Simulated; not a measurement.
Q: The radon ion Rn56+, [Ar] 3d10 4s2. Calculated with a radial shooting solver on a logarithmic mesh with Libxc functionals: non-relativistic Kohn-Sham, exchange-only B88, spin-polarised, spherical densities, point nucleus. Every spin shell is full or empty, so the densities are truly spherical. Functionals are evaluated on that one density, not self-consistently. Rank these orbital-free kinetic functionals by their error against the exact value of the orbitals, and give that value: Thomas-Fermi, TF + vW, APBEK, revAPBEK, Thakkar, PG1, DePristo-Kress, Ernzerhof.

A: Exact: 19381.5 hartree. From best to worst, with 100 (|E| - |E exact|)/|E exact| (equal figures are ties): DePristo-Kress +0.03, Ernzerhof -0.20, APBEK +0.27, revAPBEK +0.44, Thakkar -0.47, Thomas-Fermi -4.90, PG1 +14.57, TF + vW +34.78.

Cost: the calculation behind this took 0.1 s of wall time on one thread (processor not recorded).
